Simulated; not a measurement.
Program: an electronic-structure code.

input.yaml

```yaml
crystal:
  periodic: [false, false, false]
  atoms:
    - { symbol: C, position_ang: [-2.674562, 0.11475, 0.234766] }
    - { symbol: C, position_ang: [-1.457086, 0.060931, 0.10051] }
    - { symbol: B, position_ang: [0.04775, -0.018287, -0.082757] }
    - { symbol: C, position_ang: [0.798352, -1.409094, -0.100917] }
    - { symbol: C, position_ang: [0.86087, 1.331722, -0.281847] }
    - { symbol: Cl, position_ang: [1.140512, 1.487322, 1.573086] }
    - { symbol: H, position_ang: [-3.755877, 0.162386, 0.353191] }
    - { symbol: H, position_ang: [0.359352, -2.14078, 0.601459] }
    - { symbol: H, position_ang: [1.879912, -1.316785, 0.104561] }
    - { symbol: H, position_ang: [0.694663, -1.847033, -1.117249] }
    - { symbol: H, position_ang: [0.318373, 2.245061, -0.600343] }
    - { symbol: H, position_ang: [1.864741, 1.274706, -0.750559] }
basis:
  gaussian: { orbitals: STO-3G }
hamiltonian:
  xc: pbe
  dispersion: d4
neb:
  order_check: false
  images: 0
  f_tol: 0.03
  max_iterations: 8
  final_atoms:
    - { symbol: C, position_ang: [-2.65148581, 0.11383394, 0.42325595] }
    - { symbol: C, position_ang: [-1.44659538, 0.05989334, 0.20312241] }
    - { symbol: B, position_ang: [0.0411921, -0.02247527, -0.08626914] }
    - { symbol: C, position_ang: [0.80075255, -1.40853855, -0.07886283] }
    - { symbol: C, position_ang: [0.82589226, 1.31824675, -0.41909737] }
    - { symbol: Cl, position_ang: [1.24482624, 1.57818842, 1.39730568] }
    - { symbol: H, position_ang: [-3.7217856, 0.1623597, 0.61733118] }
    - { symbol: H, position_ang: [0.61469149, -1.9135399, -1.05112824] }
    - { symbol: H, position_ang: [0.42968331, -2.09354641, 0.70507224] }
    - { symbol: H, position_ang: [1.89484924, -1.29934103, 0.0274904] }
    - { symbol: H, position_ang: [0.25339094, 2.21050024, -0.74481537] }
    - { symbol: H, position_ang: [1.79158865, 1.23931778, -0.9595039] }
  initial_path:
    images:
      - { positions_ang: [[-2.674562, 0.11475, 0.234766], [-1.457086, 0.060931, 0.10051], [0.04775, -0.018287, -0.082757], [0.798352, -1.409094, -0.100917], [0.86087, 1.331722, -0.281847], [1.140512, 1.487322, 1.573086], [-3.755877, 0.162386, 0.353191], [0.359352, -2.14078, 0.601459], [1.879912, -1.316785, 0.104561], [0.694663, -1.847033, -1.117249], [0.318373, 2.245061, -0.600343], [1.864741, 1.274706, -0.750559]] }
      - { positions_ang: [[-2.65320102, 0.0995342, 0.315667], [-1.45909354, 0.05384697, 0.14869304], [0.03751295, -0.02435565, -0.07223386], [0.80273013, -1.41921175, -0.12650291], [0.86599483, 1.32020005, -0.27321097], [1.0819434, 1.67650556, 1.50040853], [-3.72804798, 0.1606851, 0.45770544], [0.34837501, -2.10249459, 0.18594519], [1.58208722, -1.50173102, 0.2523867], [0.97390335, -1.69798582, -0.96316011], [0.34069165, 2.15997189, -0.70313405], [1.884104, 1.21993406, -0.68866299]] }
      - { positions_ang: [[-2.63184004, 0.08431841, 0.396568], [-1.46110108, 0.04676293, 0.19687608], [0.02727589, -0.03042429, -0.06171072], [0.80710825, -1.42932951, -0.15208881], [0.87111965, 1.30867811, -0.26457495], [1.02337479, 1.86568911, 1.42773105], [-3.70021895, 0.1589842, 0.56221988], [0.33739802, -2.06420919, -0.22956863], [1.28426244, -1.68667703, 0.40021239], [1.25314371, -1.54893864, -0.80907121], [0.36301031, 2.07488278, -0.80592511], [1.903467, 1.16516212, -0.62676697]] }
      - { positions_ang: [[-2.61047905, 0.06910261, 0.47746899], [-1.46310861, 0.0396789, 0.24505912], [0.01703884, -0.03649294, -0.05118758], [0.81148638, -1.43944726, -0.17767472], [0.87624448, 1.29715616, -0.25593892], [0.96480619, 2.05487267, 1.35505358], [-3.67238993, 0.1572833, 0.66673432], [0.32642103, -2.02592378, -0.64508244], [0.98643766, -1.87162305, 0.54803809], [1.53238406, -1.39989146, -0.65498232], [0.38532896, 1.98979366, -0.90871616], [1.92283, 1.11039018, -0.56487096]] }
      - { positions_ang: [[-2.58911807, 0.05388681, 0.55836999], [-1.46511615, 0.03259486, 0.29324216], [0.00680179, -0.04256158, -0.04066444], [0.81586451, -1.44956501, -0.20326063], [0.88136931, 1.28563421, -0.24730289], [0.90623759, 2.24405623, 1.28237611], [-3.6445609, 0.1555824, 0.77124876], [0.31544404, -1.98763838, -1.06059626], [0.68861288, -2.05656906, 0.69586379], [1.81162441, -1.25084427, -0.50089342], [0.40764761, 1.90470455, -1.01150721], [1.942193, 1.05561824, -0.50297494]] }
      - { positions_ang: [[-2.60471001, 0.06887359, 0.52459148], [-1.46048596, 0.03941948, 0.27071222], [0.01539936, -0.03754, -0.05206562], [0.81208652, -1.4393084, -0.17216118], [0.86750005, 1.29378735, -0.29025151], [0.99088475, 2.07758928, 1.3111085], [-3.66386708, 0.15727673, 0.73276936], [0.3902559, -1.96911376, -1.05822925], [0.62388049, -2.0658134, 0.6981659], [1.83243062, -1.26296846, -0.36879747], [0.36908344, 1.98115347, -0.94483425], [1.90454191, 1.10154312, -0.61710718]] }
      - { positions_ang: [[-2.62030194, 0.08386037, 0.49081297], [-1.45585577, 0.0462441, 0.24818228], [0.02399694, -0.03251843, -0.06346679], [0.80830853, -1.42905178, -0.14106173], [0.85363079, 1.30194048, -0.33320013], [1.07553191, 1.91112233, 1.33984089], [-3.68317325, 0.15897105, 0.69428997], [0.46506776, -1.95058914, -1.05586225], [0.5591481, -2.07505774, 0.70046801], [1.85323683, -1.27509265, -0.23670151], [0.33051928, 2.05760239, -0.87816129], [1.86689083, 1.14746801, -0.73123942]] }
      - { positions_ang: [[-2.63589388, 0.09884715, 0.45703446], [-1.45122557, 0.05306872, 0.22565235], [0.03259452, -0.02749685, -0.07486796], [0.80453054, -1.41879517, -0.10996228], [0.83976152, 1.31009361, -0.37614875], [1.16017908, 1.74465538, 1.36857328], [-3.70247943, 0.16066537, 0.65581057], [0.53987962, -1.93206452, -1.05349524], [0.4944157, -2.08430207, 0.70277012], [1.87404303, -1.28721684, -0.10460555], [0.29195511, 2.13405132, -0.81148833], [1.82923974, 1.19339289, -0.84537166]] }
      - { positions_ang: [[-2.65148581, 0.11383394, 0.42325595], [-1.44659538, 0.05989334, 0.20312241], [0.0411921, -0.02247527, -0.08626914], [0.80075255, -1.40853855, -0.07886283], [0.82589226, 1.31824675, -0.41909737], [1.24482624, 1.57818842, 1.39730568], [-3.7217856, 0.1623597, 0.61733118], [0.61469149, -1.9135399, -1.05112824], [0.42968331, -2.09354641, 0.70507224], [1.89484924, -1.29934103, 0.0274904], [0.25339094, 2.21050024, -0.74481537], [1.79158865, 1.23931778, -0.9595039]] }
```

Command:

```bash
$ dft run input.yaml --threads 1 --pin off --max-ram 2048MiB --backend cpu --events-out ev --progress --plain --runs-dir out
```

Problem. Does this input run?

Solution. The program refused the input.

```
Error: 2 input errors — fix all and re-run
  1. invalid value for `neb.images`: must be ≥ 1; got 0
  2. invalid value for `neb.initial_path`: its number of entries is 9 where neb.images is 0 — a listed band holds both endpoints and every movable image in path order, neb.images + 2 = 2 entries, and is never re-spaced: set neb.images to 7, or list 2 entries
```

The PBE-D4/STO-3G path search behind this (12 atoms in its input) lasted 0.04 s of wall time on one thread of Arm Neoverse V2. The host was shared with other jobs. The program was a development build.
